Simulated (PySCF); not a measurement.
A GIAO shielding run with PySCF (density fitting, non-relativistic, gas phase) on `InChI=1S/C4H7.Al.AsH3.2H/c1-2-4-3-1;;;;/h1H,2-4H2;;1H3;;`:

```
{"job": {"kind": "nmr", "xc": "wB97X-D", "basis": "pcSseg-1", "pop": false}, "charge": 0, "multiplicity": 1}
As     2.147387     0.386298    -1.012992
Al     1.180199    -1.256794     0.806226
C     -0.725329    -0.711486     0.833873
C     -1.040518     0.801364     0.977370
C     -1.402684     0.839924    -0.519559
C     -1.482152    -0.698793    -0.521681
H      2.107015     1.882006    -0.807124
H      3.623388     0.271474    -1.315833
H      1.656831     0.363992    -2.441496
H      1.588108    -2.599555     0.026766
H      2.149582    -0.741664     1.977877
H     -1.204535    -1.341741     1.605812
H     -0.239283     1.478223     1.321995
H     -1.921918     0.992350     1.611274
H     -2.307197     1.396558    -0.809538
H     -0.578434     1.221884    -1.146006
H     -2.522940    -1.050472    -0.430103
H     -1.034358    -1.226728    -1.381706
```

Hardware: 1 thread of an Arm Neoverse V1, shared host. The job also computes ring-centre shieldings.

**Question.** How large is the calculation?

**Answer.** 82 electrons, 193 basis functions and 1097 auxiliary functions.

**Question.** How long does it take?

**Answer.** 39 s of wall time, with 11 SCF cycles and 6 response iterations. Times on a shared host scatter by some tens of per cent.

**Question.** And these other runs on the same molecule and hardware: GIAO shielding at BLYP/pcSseg-1; GIAO shielding at BP86/pcSseg-1; GIAO shielding at HF/pcSseg-1; GIAO shielding at LDA/pcSseg-1; GIAO shielding at OPBE/pcSseg-1; GIAO shielding at PBE/pcSseg-1?

**Answer.** BLYP/pcSseg-1: 193 functions, 43 s; BP86/pcSseg-1: 193 functions, 40 s; HF/pcSseg-1: 193 functions, 17 s; LDA/pcSseg-1: 193 functions, 35 s; OPBE/pcSseg-1: 193 functions, 40 s; PBE/pcSseg-1: 193 functions, 40 s.
